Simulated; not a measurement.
A set of 12 reactions (ligand exchange), with CCSD(T)/CBS values in kJ/mol:

| reaction | ΔE |
| --- | --- |
| `C[SiH](O)CF` + HI → `C[SiH](I)CF` + H₂O | -5.1 |
| `C[Si@@H](O)O[Si@H](O)Cl` + NH₃ → `N[SiH](O)Cl` + `C[SiH](O)O` | 69.6 |
| `F[SiH](Cl)S[SiH2]Cl` + `C[SeH]` → `C[Se][SiH](F)Cl` + `S[SiH2]Cl` | -0.4 |
| `C[SiH](O)N[SiH2]O` + HCl → `O[SiH2]N[SiH](O)Cl` + CH₄ | -108.1 |
| `Cl[SiH2][S][GeH3]` + `NC(=O)S` → `O=C(S)[NH][GeH3]` + `S[SiH2]Cl` | 21.6 |
| `C[CH](C)[Ga]([SH])[SH]` + NH₃ → `[NH2][Ga]([SH])[SH]` + `CCC` | -46.6 |
| `C[O][Mg][CH3]` + `O[SiH3]` → `C[O][Mg][O][SiH3]` + CH₄ | -172.2 |
| `CC[CH](F)[AlH2]` + `BN` → `B[NH][AlH2]` + `CCCF` | -116.2 |
| `C[O][GeH]([F])[F]` + H₂S → `C[O][GeH]([F])[SH]` + H–F | 18.3 |
| `CC[N](CC)[Zr]([OH])([Cl])[O]C` + `CCO` → `CC[O][Zr]([OH])([Cl])[O]C` + `CCNCC` | -64.4 |
| `[F][SnH2][I]` + HCl → `[Cl][SnH2][I]` + H–F | -38.8 |
| `N[SiH](O)[SiH2][SiH3]` + `N[SiH2]N` → `N[SiH2]N[SiH](N)O` + `[SiH3][SiH3]` | -94.3 |

Calculated with an electronic-structure code (gas phase, PBE0-D4/def2-TZVP geometries, no zero-point term in ΔE). CCSD(T)/CBS adds triple-zeta CCSD(T) − MP2 to the extrapolated MP2 energy (def2 sets, frozen cores). This one scheme is used for every species. Functionals use def2-TZVPP. B3LYP here is the variant with VWN-RPA as its local correlation; programs differ in this. def2 core potentials past Kr. For Ga, Ge, I, Mg, Se, Sn, Zr outer-core shells are correlated without core-valence functions, which leaves a few kJ/mol of doubt a bond. Scalar relativity is left out up to krypton. Each species was taken in one conformer, which may not be the lowest. Close contacts that the SMILES don't draw, and that count in the energies: H···Zr 2.60 Å in `CC[N](CC)[Zr]([OH])([Cl])[O]C`.

Q: Give the mean, mean absolute and largest difference (level minus CCSD(T)/CBS, kJ/mol) for: r2SCAN-D4, ωB97X-V, B2PLYP, B3LYP, HF/def2-TZVPP, MP2/def2-TZVPP, SCS-MP2/def2-TZVPP, CCSD/def2-TZVPP, CCSD(T)/def2-TZVPP, HF/def2-QZVPP, MP2/def2-QZVPP, SCS-MP2/def2-QZVPP, HF/CBS(def2), CCSD/CBS(def2). (Estimate.)

A: The calculation gave: 
```
             level  mean  mean absolute  largest
         r2SCAN-D4   1.9            3.6      8.4
           ωB97X-V   1.8            4.9     10.1
            B2PLYP  -0.2            5.5    -12.8
             B3LYP   0.4            8.7    -23.1
     HF/def2-TZVPP  -5.4           14.2    -38.5
    MP2/def2-TZVPP  -1.3            3.0     -8.5
SCS-MP2/def2-TZVPP  -0.9            4.8      9.8
   CCSD/def2-TZVPP   0.5            4.6     13.3
CCSD(T)/def2-TZVPP   1.4            3.8     10.4
     HF/def2-QZVPP  -5.4           15.1    -39.7
    MP2/def2-QZVPP  -2.1            3.2     -6.2
SCS-MP2/def2-QZVPP  -1.8            4.0     -7.8
      HF/CBS(def2)  -5.4           15.3    -39.9
    CCSD/CBS(def2)  -0.9            2.1     -6.7
```

The largest T1 diagnostic in the set is 0.015, for `CC[O][Zr]([OH])([Cl])[O]C` (customary mark 0.02).

CCSD(T)/CBS is a level of theory with its own doubt, and the functionals carry their triple-zeta basis error, so these figures describe this set and don't rank the functionals.

Wall-clock times of runs on species here (2 to 24 atoms): PBE0-D4/def2-TZVPP single point (43 runs), 0.15 to 9.5 s each on 2 to 4 threads, plus one NVIDIA H100 GPU for 9 of the runs; r2SCAN-D4/def2-TZVPP single point (43 runs), 0.45 to 11 s each on 2 to 4 threads, plus one NVIDIA H100 GPU for 9 of the runs; wB97X-V/def2-TZVPP single point (43 runs), 0.4 to 16 s each on 2 to 4 threads, plus one NVIDIA H100 GPU for 9 of the runs; MP2/def2-QZVPP single point (34 runs), 2.8 to 47 s each on 2 to 4 threads, plus one NVIDIA H100 GPU for 11 of the runs; CCSD(T)/def2-TZVPP single point (43 runs), 0.25 s to 18 min each on 2 to 4 threads, plus one NVIDIA H100 GPU for 12 of the runs; PBE0-D4/def2-TZVP vibrational analysis (32 runs), 0.8 s to 5.1 min each on 2 to 4 threads, plus one NVIDIA H100 GPU for one of the runs. They ran on various AMD EPYC, Arm Neoverse and Intel Xeon processors (where recorded). Some hosts and some GPUs were shared, and the program was a development build.
